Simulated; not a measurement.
Species: Db2+. Configuration: [Rn] 5f14 6d2 7s1. Calculated with a radial shooting solver on a logarithmic mesh with Libxc functionals: scalar-relativistic Kohn-Sham, PBE, spin-polarised, spherical densities, point nucleus; open shells are filled with parallel spins first (spin-orbit coupling, left out, can overturn this in heavy ions).

Local quantities along the radius. ELF = 1/(1 + alpha^2) is the electron localisation function; alpha = (tau - tau_W)/tau_unif compares the Pauli kinetic energy density with that of the uniform gas (summed over spins). tau is taken from the large components.

| r (bohr) | ELF | alpha |
|---|---|---|
| 0.001219 | 1.000 | 0.02131 |
| 0.001665 | 0.999 | 0.02820 |
| 0.002257 | 0.998 | 0.03929 |
| 0.003083 | 0.996 | 0.05975 |
| 0.004212 | 0.990 | 0.1006 |
| 0.005754 | 0.965 | 0.1912 |
| 0.007861 | 0.857 | 0.4092 |
| 0.01074 | 0.559 | 0.8890 |
| 0.01467 | 0.338 | 1.399 |
| 0.02004 | 0.446 | 1.115 |
| 0.02738 | 0.699 | 0.6567 |
| 0.03711 | 0.732 | 0.6044 |
| 0.0507 | 0.464 | 1.075 |
| 0.06927 | 0.388 | 1.255 |
| 0.09463 | 0.673 | 0.6967 |
| 0.1293 | 0.559 | 0.8889 |
| 0.1766 | 0.351 | 1.360 |
| 0.2413 | 0.688 | 0.6731 |
| 0.3296 | 0.530 | 0.9426 |
| 0.4503 | 0.341 | 1.390 |
| 0.6103 | 0.643 | 0.7453 |
| 0.8338 | 0.506 | 0.9871 |
| 1.139 | 0.485 | 1.030 |
| 1.556 | 0.479 | 1.042 |
| 2.126 | 0.341 | 1.389 |
| 2.904 | 0.376 | 1.289 |
| 3.968 | 0.252 | 1.724 |
| 5.421 | 0.028 | 5.900 |
| 7.405 | 0.000 | 62.49 |

On this mesh the ELF has minima near r = 0.015, 0.059, 0.18, 0.38 bohr, which separate the shells, and maxima near 0.032 (0.75), 0.11 (0.69), 0.28 (0.69), 0.61 (0.64), 1.3 (0.51), 2.9 (0.38).

Timing: the run behind this took 0.41 s of wall time on one thread of Arm Neoverse V2. The host was shared with other jobs, which can slow a run.
